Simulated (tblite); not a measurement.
Parent: `[CH3:1][CH2:2][C:3]1=[C:4]([CH2:5][CH:6]=[O:7])[CH2:8][SiH2:9]1` with C1–C2–C3–C4 -116°, C3–C4–C5–C6 87°, C4–C5–C6–O7 106°, C7H12OSi.

The geometries are computed with GFN2-xTB (gas phase). One conformer each, not checked by frequencies here.

| coordinate of the parent | value |
| --- | --- |
| C1–C2 | 1.528 Å |
| C2–C3 | 1.491 Å |
| C3=C4 | 1.342 Å |
| C4–C5 | 1.501 Å |
| C5–C6 | 1.502 Å |
| C6=O7 | 1.199 Å |
| C4–C8 | 1.509 Å |
| C8–Si9 | 1.926 Å |
| C3–Si9 | 1.894 Å |
| C1–C2–C3 | 110.6° |
| C2–C3–C4 | 130.3° |
| C2–C3–Si9 | 135.9° |
| C4–C3–Si9 | 93.9° |
| C3–C4–C5 | 130.7° |
| C3–C4–C8 | 105.6° |
| C5–C4–C8 | 123.7° |
| C4–C5–C6 | 105.9° |
| C5–C6–O7 | 125.5° |
| C4–C8–Si9 | 87.5° |
| C3–Si9–C8 | 73.0° |

Question: How does the shared frame change in `[CH3:1][C:2](=[O:3])[C:4]1=[C:5]([CH2:6][CH:7]=[O:8])[CH2:9][SiH2:10]1` with C1–C2–C4–C5 174°, C4–C5–C6–C7 82°, C5–C6–C7–O8 109°, C7H10O2Si? Atoms pair as C1 = C1, C2 = C2, C3 = C4, C4 = C5, C5 = C6, C6 = C7, O7 = O8, C8 = C9, Si9 = Si10 (parent first).

Answer: 
| parent | relative | value in the relative | change |
| --- | --- | --- | --- |
| C1–C2 | C1–C2 | 1.510 Å | -0.018 |
| C2–C3 | C2–C4 | 1.457 Å | -0.034 |
| C3=C4 | C4=C5 | 1.357 Å | +0.015 |
| C4–C5 | C5–C6 | 1.486 Å | -0.015 |
| C5–C6 | C6–C7 | 1.511 Å | +0.009 |
| C6=O7 | C7=O8 | 1.197 Å | -0.002 |
| C4–C8 | C5–C9 | 1.502 Å | -0.007 |
| C8–Si9 | C9–Si10 | 1.929 Å | +0.003 |
| C3–Si9 | C4–Si10 | 1.894 Å | 0.000 |
| C1–C2–C3 | C1–C2–C4 | 114.5° | +3.9 |
| C2–C3–C4 | C2–C4–C5 | 127.4° | -2.9 |
| C2–C3–Si9 | C2–C4–Si10 | 138.6° | +2.7 |
| C4–C3–Si9 | C5–C4–Si10 | 94.0° | +0.1 |
| C3–C4–C5 | C4–C5–C6 | 129.9° | -0.8 |
| C3–C4–C8 | C4–C5–C9 | 105.1° | -0.5 |
| C5–C4–C8 | C6–C5–C9 | 125.0° | +1.3 |
| C4–C5–C6 | C5–C6–C7 | 106.7° | +0.8 |
| C5–C6–O7 | C6–C7–O8 | 124.8° | -0.7 |
| C4–C8–Si9 | C5–C9–Si10 | 88.1° | +0.6 |
| C3–Si9–C8 | C4–Si10–C9 | 72.9° | -0.1 |

Of the parent's bonds, C2–C3 changes most (-0.034 Å). Bonds of the relative outside the shared frame: C2=O3 1.217 Å. Point group C1 → C1.

Question: How does the shared frame change in `[O:1]=[CH:2][CH2:3][C:4]1=[C:5]([CH2:6][CH2:7][SH:8])[SiH2:9][CH2:10]1` with O1–C2–C3–C4 15°, C2–C3–C4–C5 -109°, C4–C5–C6–C7 104°, C5–C6–C7–S8 -73°, C6–C7–S8–H 60°, C7H12OSSi? Atoms pair as C1 = C7, C2 = C6, C3 = C5, C4 = C4, C5 = C3, C6 = C2, O7 = O1, C8 = C10, Si9 = Si9 (parent first).

Answer: 
```csv
parent,relative,value in the relative,change
C1–C2,C7–C6,1.527 Å,-0.001
C2–C3,C6–C5,1.492 Å,+0.001
C3=C4,C5=C4,1.343 Å,+0.001
C4–C5,C4–C3,1.492 Å,-0.009
C5–C6,C3–C2,1.507 Å,+0.005
C6=O7,C2=O1,1.198 Å,-0.001
C4–C8,C4–C10,1.511 Å,+0.002
C8–Si9,C10–Si9,1.925 Å,-0.001
C3–Si9,C5–Si9,1.895 Å,+0.001
C1–C2–C3,C7–C6–C5,111.2°,+0.6
C2–C3–C4,C6–C5–C4,130.2°,-0.1
C2–C3–Si9,C6–C5–Si9,135.6°,-0.3
C4–C3–Si9,C4–C5–Si9,94.2°,+0.3
C3–C4–C5,C5–C4–C3,131.8°,+1.1
C3–C4–C8,C5–C4–C10,105.1°,-0.5
C5–C4–C8,C3–C4–C10,123.1°,-0.6
C4–C5–C6,C4–C3–C2,112.0°,+6.1
C5–C6–O7,C3–C2–O1,125.6°,+0.1
C4–C8–Si9,C4–C10–Si9,87.8°,+0.3
C3–Si9–C8,C5–Si9–C10,72.8°,-0.2
```

Of the parent's bonds, C4–C5 changes most (-0.009 Å). Bonds of the relative outside the shared frame: C7–S8 1.827 Å. Point group C1 → C1.

Question: How does the shared frame change in `[CH3:1][CH2:2][C:3]1=[C:4]([SiH2:5][CH:6]=[O:7])[CH2:8][SiH2:9]1` with C1–C2–C3–C4 115°, C3–C4–Si5–C6 -16°, C4–Si5–C6–O7 118°, C6H12OSi2? Atoms pair as C1 = C1, C2 = C2, C3 = C3, C4 = C4, C8 = C8, Si9 = Si9 (parent first).

Answer: 
| parent | relative | value in the relative | change |
| --- | --- | --- | --- |
| C1–C2 | C1–C2 | 1.528 Å | 0.000 |
| C2–C3 | C2–C3 | 1.487 Å | -0.004 |
| C3=C4 | C3=C4 | 1.348 Å | +0.006 |
| C4–C8 | C4–C8 | 1.520 Å | +0.011 |
| C8–Si9 | C8–Si9 | 1.924 Å | -0.002 |
| C3–Si9 | C3–Si9 | 1.897 Å | +0.003 |
| C1–C2–C3 | C1–C2–C3 | 110.8° | +0.2 |
| C2–C3–C4 | C2–C3–C4 | 129.4° | -0.9 |
| C2–C3–Si9 | C2–C3–Si9 | 135.9° | 0.0 |
| C4–C3–Si9 | C4–C3–Si9 | 94.7° | +0.8 |
| C3–C4–C8 | C3–C4–C8 | 104.3° | -1.3 |
| C4–C8–Si9 | C4–C8–Si9 | 88.2° | +0.7 |
| C3–Si9–C8 | C3–Si9–C8 | 72.8° | -0.2 |

Of the parent's bonds, C4–C8 changes most (+0.011 Å). Bonds of the relative outside the shared frame: C4–Si5 1.875, Si5–C6 1.916, C6=O7 1.207 Å. Point group C1 → C1.

Run times: 4 timed runs behind this (GFN2-xTB geometry optimisation; inputs of 20 to 22 atoms) took 1.3 to 3 s of wall time each, on one thread of Arm Neoverse N1. The hosts were shared with other jobs.
